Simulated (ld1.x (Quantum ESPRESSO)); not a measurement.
**Plane-wave convergence, TM potential for actinium (Ac)**

actinium (Ac), norm-conserving Troullier–Martins (Kleinman–Bylander form), made with ld1.x (Quantum ESPRESSO) 7.5 (PBE, scalar-relativistic). Core [Rn], reference 6d1 7s2 7p0. Waves: 7s (bound): rc 3.60 bohr; 6d (bound): rc 3.35 bohr; 5f channel at -0.05 Ry: rc 3.40 bohr; 7p (bound, empty): rc 4.20 bohr. Local part: the p channel. Core correction: Bessel-smoothed model core inside 1.90 bohr.

The pseudo-atom Hamiltonian at the reference potential is diagonalised in spherical Bessel functions j_l(qr) that vanish at 20 bohr, with q² up to the cutoff. All-electron valence levels (Ry): 7s -0.2899, 6d -0.1655, 7p -0.0871.

Problem. How do the lowest levels (Ry) of each channel move with the cutoff, and are there ghosts?

Solution.

| cutoff (Ry) | s #1 | s #2 | d #1 | d #2 | f #1 | f #2 | p #1 | Σ f·Δε (mRy) |
| --- | --- | --- | --- | --- | --- | --- | --- | --- |
| 8 | -0.2898 | -0.0123 | -0.1648 | 0.0454 | 0.0884 | 0.1958 | -0.0868 | 0.9 |
| 10 | -0.2898 | -0.0124 | -0.1655 | 0.0454 | 0.0883 | 0.1951 | -0.0869 | 0.2 |
| 12 | -0.2899 | -0.0124 | -0.1655 | 0.0454 | 0.0882 | 0.1936 | -0.0870 | 0.1 |
| 400 | -0.2899 | -0.0124 | -0.1655 | 0.0454 | 0.0071 | 0.0917 | -0.0870 | 0.0 |

Result: ghost state, extra bound levels that the all-electron valence spectrum of the same l lacks: s at -0.17 eV (a true bound ghost makes a file unfit for plane-wave use); 10 mRy is reached at 8 Ry and 1 mRy at 8 Ry.

Run time: the calculation behind this took 2.2 s of wall time on one thread (processor not recorded).
